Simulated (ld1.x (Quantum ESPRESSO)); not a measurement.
# Ac (Z = 89) TM: all-electron and pseudo phase curves

| Quantity | Value |
| --- | --- |
| Element | actinium (Ac) |
| Generator | ld1.x (Quantum ESPRESSO) 7.5 |
| Type | norm-conserving Troullier–Martins (Kleinman–Bylander form) |
| Functional | PBE |
| Relativity | scalar-relativistic |
| Frozen core | [Xe] 4f14 5d10 |
| Valence charge | 11 |
| Reference configuration | 5f0 6s2 6p6 6d1 7s1 7p0 (charge +1) |
| Partial waves | 6p (bound): rc 3.15 bohr; 6d (bound): rc 4.20 bohr; 5f (bound, empty): rc 1.75 bohr; 6s (bound): rc 2.80 bohr |
| Local potential | the s channel |
| Core correction | none |

Occupied shells without a wave of their own: 7s. They enter only through the test configuration that unscreens the potential.

The phase is arctan(r·u′/u) with u = r·R(r), unwrapped; energies in Ry, scanned from -5 to 5 Ry. A pole is an energy at which the radial function vanishes at the test radius. The pseudo phase is shifted by a multiple of π to meet the all-electron one at the reference energy, and phase errors are pseudo minus all-electron; the curves can meet again beyond the range given. Levels narrower than the energy grid can be missing from the lists of poles.

Question: For each channel, where are the poles, and over which energies does the pseudopotential scatter like the atom?

Answer:

```
channel  radius (bohr)  reference energy (Ry)  poles, all-electron      poles, pseudo  unbroken range about the reference energy with phases within 0.05 rad  phase error 1 Ry above the reference energy (rad)
      s           4.56                  -3.41          -0.13, 2.89        -0.42, 1.76                                                             below -0.8                                             +0.005
      p           4.56                  -1.90    -1.89, 0.62, 3.93  -1.65, 0.59, 3.26                                       not even at the reference energy                                             -3.095
      d           4.56                  -0.55          -0.36, 1.91  -0.15, 1.93, 4.89                                       not even at the reference energy                                             -2.809
      f           4.56                  -0.41    -0.38, 1.25, 3.96  -0.13, 1.29, 3.93                                       not even at the reference energy                                             -2.822
```

A Bessel basis up to 400 Ry misses an occupied level by 0.15 Ry, so cutoffs and ghosts were not judged. The potential misses its own reference levels by up to 3.5 eV, so it is not fit for use.

Phases in the p channel:

```csv
E (Ry),all-electron,pseudo
-5.00,1.465,-1.675
-4.48,1.458,-1.682
-3.96,1.449,-1.690
-3.44,1.438,-1.701
-2.92,1.423,-1.716
-2.40,1.398,-1.737
-1.88,-1.622,-1.786
-1.36,-1.812,-4.926
-0.84,-1.969,-5.055
-0.32,-3.301,-5.859
0.20,-4.566,-7.675
0.72,-4.735,-7.891
1.24,-4.846,-8.054
1.76,-5.096,-9.212
2.28,-7.193,-10.794
2.80,-7.695,-10.937
3.32,-7.795,-11.002
3.84,-7.847,-11.056
4.36,-7.888,-11.140
4.88,-7.935,-11.498
```

The run behind this needed 5.1 s of wall time on one thread (processor not recorded).
